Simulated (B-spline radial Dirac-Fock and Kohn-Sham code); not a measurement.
# Photoabsorption cross section of Hs⁵⁺ by shell

System: hassium as Hs⁵⁺ in the configuration 1s2 2s2 2p6 3s2 3p6 3d10 4s2 4p6 4d10 4f14 5s2 5p6 5d10 5f14 6s2 6p6 6d3 (predicted ground configuration).

Level of theory: the independent-particle Dirac-Slater model, thresholds from Dirac-Fock; a B-spline atomic structure program.

Computed thresholds (eV): K 173097.9, L1 34831.9, L2 33774.2, L3 25056.7, M1 9362.7, M2 8871.3, M3 6766.7, M4 6020.7, M5 5648.1, N1 2699.5, N2 2465.1, N3 1870.2, N4 1508.1, N5 1408.2, N6 931.1, N7 903.0, O1 729.0, O2 626.0, O3 463.9, O4 312.6, O5 288.8, O6 111.2, O7 106.8, P1 174.9, P2 137.6, P3 104.4, P4 63.18, P5 60.72.

```
photon energy (eV)  total (b)  K (%)  L (%)  M (%)  N (%)  O (%)  P (%)
               158  1.926e+07      –      –      –      –   96.3    3.7
               200  5.408e+06      –      –      –      –   91.3    8.7
               280     444600      –      –      –      –   49.4   50.6
               600  1.085e+06      –      –      –      –   93.5    6.5
               787     969900      –      –      –      –   94.9    5.1
            1253.6  2.752e+06      –      –      –   80.4   18.7    1.0
              1680  1.888e+06      –      –      –   82.4   16.7    0.9
              2270  1.075e+06      –      –      –   82.2   16.7    1.0
              2690     746900      –      –      –   81.8   17.1    1.1
              6000     253500      –      –   53.4   37.1    8.7    0.8
            8047.8     195400      –      –   70.4   23.3    5.6    0.6
            9251.7     144200      –      –   71.7   22.3    5.5    0.6
             12000      78620      –      –   72.7   21.2    5.4    0.7
             27200      22020      –   55.1   32.6    9.4    2.5    0.4
           59318.2       5046      –   73.7   19.0    5.5    1.5    0.3
```
